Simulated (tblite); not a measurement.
Compound: C₄H₉OPS.
Z-matrix (Å and degrees, GFN2-xTB geometry), rows numbered from 1:
```
O 
P   1  1.4616
C   2  1.8290  1  114.61
C   3  1.5156  2  112.59  1   178.06
S   4  1.8200  3  111.67  2   -64.76
C   5  1.8200  4   99.05  3    67.22
C   6  1.5158  5  111.89  4   -67.19
H   2  1.3994  1  114.55  3  -118.68
H   3  1.0949  2  107.36  1   -59.18
H   3  1.0951  2  106.69  1    55.90
H   4  1.0900  3  111.22  2   177.83
H   4  1.0914  3  111.49  2    55.90
H   6  1.0913  5  107.74  4    55.51
H   6  1.0901  5  105.33  4   171.88
H   7  1.0952  2  107.41  1    59.65
H   7  1.0951  2  106.76  1   -55.54
```

Level: GFN2-xTB in tblite, geometry and Hessian alike; calculated harmonic values, unscaled, isolated species. Against measured fundamentals such values can be off by several per cent, at times by over 20. Modes of hydrogen on phosphorus can be 10 to 20 % off. One conformer, not necessarily the lowest.

Harmonic wavenumbers (cm⁻¹): 104.8, 173.4, 233.5, 261.3, 261.9, 334.8, 365.6, 455.3, 642.3, 651.8, 690.8, 714.7, 751.9, 828.8, 849.8, 908.3, 927.3, 961.1, 1030.3, 1037.9, 1054.3, 1074.0, 1126.6, 1154.8, 1241.0, 1241.9, 1254.9, 1255.7, 1303.3, 1411.9, 1416.9, 1436.0, 1442.5, 2250.0, 2925.9, 2929.0, 2941.1, 2941.5, 2963.0, 2964.3, 2998.3, 2999.3.

A = 3413, B = 1385, C = 1076 MHz; mass 136.011 u (most abundant isotopes); point group Cs, symmetry number 1.

What is the zero-point energy?

Half the sum of the wavenumbers: 27256 cm⁻¹ = 77.93 kcal/mol.

What is S at 298.15 K and 1 bar for an ideal gas of classical rigid rotors and harmonic oscillators?

Translation 40.66, rotation 28.54, vibration 17.00: S = 86.2 cal/(mol K).

And Cp and H(298.15 K) − H(0)?

Cp = 31.39 cal/(mol K), of which vibrations give 23.44 (their classical limit is 42 R = 83.5); H(298.15 K) − H(0) = 5.44 kcal/mol without the zero-point energy, 3.07 from vibrations.

Blend soft modes into free rotors: weight 1/[1 + (100 cm⁻¹/ν̃)⁴] for the oscillator and the rest for a rotor with moment μB/(μ + B), μ = h/(8π²ν), B = 10⁻⁴⁴ kg m². What vibrational entropy results?

16.77 cal/(mol K) in place of 17.00, which changes −T·S at 298.15 K by +0.07 kcal/mol.

What must be added to the electronic energy to get the Gibbs energy at 298.15 K and 1 bar?

ZPE + [H(298.15 K) − H(0)] − T·S = 77.93 + 5.44 − 25.70 = 57.67 kcal/mol.

Hindered rotation and anharmonicity are outside this model. Other conformers, if any are populated, would add a mixing term that is left out.
